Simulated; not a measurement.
Reactions of ClFH₂Si, SMILES `F[SiH2]Cl`.

Isolated molecules relaxed with PBE0-D4/def2-TZVP; ΔE leaves out vibrations. CBS: MP2 limit from def2 TZ/QZ plus the TZ coupled-cluster correction, frozen cores. This one scheme is used for every species. One conformer a species, not always the lowest.

```tsv
reaction	CCSD/CBS(def2) (eV)	CCSD(T)/def2-SVP (eV)	MP2/CBS(def2) (eV)
`F[SiH2]Cl` + `C=CNC` → `C=CN(C)[SiH2]Cl` + H–F	0.69	0.66	0.58
`F[SiH2]Cl` + `[NH2][AlH2]` → `[AlH2][NH][SiH2]Cl` + H–F	0.71	0.67	0.66
`F[SiH2]Cl` + CH₃NH₂ → `CN[SiH2]F` + HCl	0.30	0.24	0.32
`F[SiH2]Cl` + `C=C[SiH2]O` → `C=C[SiH2]O[SiH2]F` + HCl	-0.32	-0.33	-0.27
```

Give the CCSD(T)/CBS values in the same order. (An estimate is asked.)

Computed: 0.64, 0.68, 0.30, -0.30 eV.

Largest T1 diagnostic: 0.012, for `C=C[SiH2]O[SiH2]F`.

Wall times of runs on species here: PBE0-D4/def2-TZVP vibrational analysis (11 runs), 1.2 s to 4 min each. They ran on 2 to 3 threads of AMD EPYC 7R13 or Arm Neoverse V2 (where recorded), plus one NVIDIA H100 GPU for 2 of the runs. Some shared hosts and GPUs; development build.
